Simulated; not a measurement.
Values are calculated unless marked as measured or tabulated.
All-electron atom: Ds I in [Rn] 5f14 6d9 7s0.5 7d0.5 (fractional occupations, a model configuration).

Level of theory: Dirac Kohn-Sham, LDA (Slater exchange, VWN5 correlation), spin-unpolarised, spherical densities, finite nucleus; open shells fill j = l - 1/2 first; Fermi nuclear charge, rms radius 6.05 fm (estimated from 0.836 A^(1/3) + 0.57 fm) (a radial shooting solver on a logarithmic mesh with Libxc functionals).

Energy parts (eV):
| part | energy |
|---|---|
| total | -1225606.10 |
| kinetic | 1713344.42 |
| electron-nucleus | -3361310.78 |
| Hartree | 440204.02 |
| exchange-correlation | -17843.77 |

Orbitals (lengths in bohr, moments of r in powers of bohr; r(max) is where P^2 peaks; r(90%) holds 90 % of the orbital's charge):
| orbital | occ. | eigenvalue (eV) | r(max) | <r^4> | r(90%) | small-component weight |
|---|---|---|---|---|---|---|
| 1s1/2 | 2 | -182065.4 | 0.005550 | 7.035e-08 | 0.0193 | 1.96e-01 |
| 2s1/2 | 2 | -36657.57 | 0.03591 | 8.544e-06 | 0.0674 | 4.82e-02 |
| 2p1/2 | 2 | -35710.44 | 0.02369 | 4.487e-06 | 0.0569 | 4.89e-02 |
| 2p3/2 | 4 | -25936.77 | 0.03534 | 0.00001274 | 0.0743 | 3.74e-02 |
| 3s1/2 | 2 | -9764.295 | 0.1031 | 0.0003070 | 0.164 | 1.69e-02 |
| 3p1/2 | 2 | -9297.361 | 0.09386 | 0.0002481 | 0.156 | 1.70e-02 |
| 3p3/2 | 4 | -6945.094 | 0.1165 | 0.0005263 | 0.188 | 1.36e-02 |
| 3d3/2 | 4 | -6204.150 | 0.08816 | 0.0003177 | 0.167 | 1.35e-02 |
| 3d5/2 | 6 | -5792.402 | 0.09375 | 0.0003853 | 0.175 | 1.28e-02 |
| 4s1/2 | 2 | -2753.202 | 0.2283 | 0.005798 | 0.340 | 6.56e-03 |
| 4p1/2 | 2 | -2525.267 | 0.2225 | 0.005595 | 0.338 | 6.49e-03 |
| 4p3/2 | 4 | -1860.139 | 0.2642 | 0.01071 | 0.397 | 5.16e-03 |
| 4d3/2 | 4 | -1502.261 | 0.2502 | 0.01022 | 0.394 | 4.94e-03 |
| 4d5/2 | 6 | -1392.671 | 0.2610 | 0.01197 | 0.410 | 4.66e-03 |
| 4f5/2 | 6 | -921.9882 | 0.2137 | 0.009966 | 0.393 | 4.31e-03 |
| 4f7/2 | 8 | -889.9929 | 0.2183 | 0.01073 | 0.400 | 4.20e-03 |
| 5s1/2 | 2 | -697.2641 | 0.4559 | 0.08538 | 0.663 | 2.46e-03 |
| 5p1/2 | 2 | -596.2449 | 0.4604 | 0.09376 | 0.679 | 2.36e-03 |
| 5p3/2 | 4 | -407.9850 | 0.5397 | 0.1801 | 0.799 | 1.82e-03 |
| 5d3/2 | 4 | -260.2123 | 0.5597 | 0.2445 | 0.865 | 1.58e-03 |
| 5d5/2 | 6 | -233.2918 | 0.5826 | 0.2904 | 0.903 | 1.47e-03 |
| 5f5/2 | 6 | -60.9932 | 0.6351 | 0.7261 | 1.13 | 1.03e-03 |
| 5f7/2 | 8 | -55.6242 | 0.6482 | 0.8097 | 1.16 | 9.82e-04 |
| 6s1/2 | 2 | -120.4168 | 0.9141 | 1.606 | 1.38 | 6.97e-04 |
| 6p1/2 | 2 | -85.2628 | 0.9637 | 2.221 | 1.50 | 6.03e-04 |
| 6p3/2 | 4 | -48.5969 | 1.164 | 5.325 | 1.86 | 3.99e-04 |
| 6d3/2 | 4 | -10.5229 | 1.442 | 27.01 | 2.78 | 2.02e-04 |
| 6d5/2 | 5 | -8.0465 | 1.541 | 40.64 | 3.08 | 1.69e-04 |
| 7s1/2 | 0.5 | -11.0179 | 2.210 | 88.50 | 3.78 | 9.38e-05 |
| 7d3/2 | 0.5 | -0.4484 | 14.23 | 104600 | 22.4 | 1.04e-06 |
| 7d5/2 | 0 | -0.4430 | 14.37 | 108200 | 22.6 | 1.06e-06 |

The highest occupied level is 7d3/2 at -0.448 eV. The density falls to 0.001 e/bohr^3 at r = 4.27 bohr. Summed over all electrons, <r^2> = 206.9 bohr^2, which gives a Langevin (diamagnetic) susceptibility term of -164 x 10^-6 cm^3/mol. The electron density at the nucleus is 2.903e+07 e/bohr^3.

Timing: the calculation behind this needed 0.25 s (wall time) on one thread (processor not recorded).
